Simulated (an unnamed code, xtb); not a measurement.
PBE against B3LYP (VWN5) for Al2(mu-H)2Cl4, multiplicity 1. Each level is taken at its own relaxed geometries (xtb for GFN2-xTB; the unnamed code for the rest; where no basis is named, def2-TZVP; DFT functionals carry a dispersion term only where D3 is named).

The structure compared is the lowest at B3LYP (VWN5) among those that both levels reach and that pass the checks made (modes over 15 cm⁻¹, clear bonding, no singlet with degenerate open orbitals and, where defined, T1 under 0.022 for singlets or 0.03 for open shells and <S²> within 0.1 of the pure value). Its geometry at B3LYP (VWN5):

```xyz
8

Al     1.2861    -0.0026    -0.0441
Al    -1.2863     0.0028     0.0440
H      0.0022     1.1523    -0.0018
Cl     2.3256    -0.0020     1.7634
Cl     2.2009    -0.0072    -1.9176
H     -0.0023    -1.1515     0.0010
Cl    -2.1998     0.0059     1.9183
Cl    -2.3265     0.0024    -1.7630
```
Charge 0, spin multiplicity 1.

```json
[
 {"quantity": "mean Al–Al bond (Å)", "GFN2-xTB": "2.665", "PBE": "2.576", "B3LYP (VWN5)": "2.574", "PBE − B3LYP (VWN5)": "+0.002"},
 {"quantity": "mean Al–H bond (Å)", "GFN2-xTB": "1.785", "PBE": "1.744", "B3LYP (VWN5)": "1.727", "PBE − B3LYP (VWN5)": "+0.017"},
 {"quantity": "mean Cl–Al bond (Å)", "GFN2-xTB": "2.008", "PBE": "2.090", "B3LYP (VWN5)": "2.085", "PBE − B3LYP (VWN5)": "+0.005"},
 {"quantity": "highest mode (cm⁻¹)", "GFN2-xTB": "1188", "PBE": "1516", "B3LYP (VWN5)": "1574", "PBE − B3LYP (VWN5)": "-58"},
 {"quantity": "harmonic zero-point energy (kcal/mol)", "GFN2-xTB": "12.26", "PBE": "14.54", "B3LYP (VWN5)": "15.03", "PBE − B3LYP (VWN5)": "-0.49"}
]
```

The ab initio and DFT runs are restricted. Only some starts were tried; other isomers or loose complexes may lie lower. Modes are matched by rank, not by symmetry. 

B3LYP (VWN5) is itself an approximate functional, so these are differences between two approximations. Differences are taken before rounding.
Bonds are judged by distance (1.2 times the sum of covalent radii, 1.32 for bridging hydrogen, 1.5 where pieces are held stiffly; atoms across a flat four-ring of two O, N, S or halogen bridges, and doubly bridged s-block atoms, are not joined).
